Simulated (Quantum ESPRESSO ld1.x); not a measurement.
Cf4+, configuration [Rn] 5f7.75 7p0.25 (fractional occupations, a model configuration). All-electron calculation, Dirac Kohn-Sham, relativistic LDA (MacDonald-Vosko exchange, VWN5 correlation), spin-unpolarised, spherical densities, point nucleus; open shells fill j = l - 1/2 first. Program: ld1.x of Quantum ESPRESSO 7.5.

Unscreened Slater integrals over Kohn-Sham orbitals (eV). Large and small components are both included. Empty in this configuration: 6d3/2.

integral,value
"F0(7p1/2,7p1/2)",7.8368
"F0(7p1/2,5f7/2)",9.9359
"G4(7p1/2,5f7/2)",0.57992
"F0(7p1/2,5f5/2)",9.9591
"G2(7p1/2,5f5/2)",0.61334
"F0(7p1/2,6p3/2)",9.4503
"G2(7p1/2,6p3/2)",0.88631
"F0(7p1/2,6d3/2)",8.9930
"G1(7p1/2,6d3/2)",2.4510
"F0(5f7/2,5f7/2)",22.676
"F2(5f7/2,5f7/2)",11.356
"F4(5f7/2,5f7/2)",7.4444
"F6(5f7/2,5f7/2)",5.4763
"F0(5f7/2,5f5/2)",22.936
"F2(5f7/2,5f5/2)",11.486
"F4(5f7/2,5f5/2)",7.5325
"G2(5f7/2,5f5/2)",11.469
"G4(5f7/2,5f5/2)",7.5229
"G6(5f7/2,5f5/2)",5.5357
"F0(5f7/2,6p3/2)",17.396
"F2(5f7/2,6p3/2)",7.5003
"G2(5f7/2,6p3/2)",4.5128
"G4(5f7/2,6p3/2)",3.4157
"F0(5f7/2,6d3/2)",14.184
"F2(5f7/2,6d3/2)",4.9865
"G3(5f7/2,6d3/2)",2.1053
"G5(5f7/2,6d3/2)",1.6191
"F0(5f5/2,5f5/2)",23.206
"F2(5f5/2,5f5/2)",11.630
"F4(5f5/2,5f5/2)",7.6313
"F0(5f5/2,6p3/2)",17.496
"F2(5f5/2,6p3/2)",7.4224
"G2(5f5/2,6p3/2)",4.3179
"G4(5f5/2,6p3/2)",3.2911
"F0(5f5/2,6d3/2)",14.237
"F2(5f5/2,6d3/2)",4.8941
"G1(5f5/2,6d3/2)",2.4911
"G3(5f5/2,6d3/2)",1.9937
"F0(6p3/2,6p3/2)",15.209
"F2(6p3/2,6p3/2)",8.3726
"F0(6p3/2,6d3/2)",13.067
"F2(6p3/2,6d3/2)",6.7309
"G1(6p3/2,6d3/2)",7.9576
"G3(6p3/2,6d3/2)",5.0233
"F0(6d3/2,6d3/2)",11.741
"F2(6d3/2,6d3/2)",6.3975

Run time: the run behind this needed 1 s on one thread of Intel Xeon at 2.6 GHz. The host was shared with other jobs, which can slow a run.
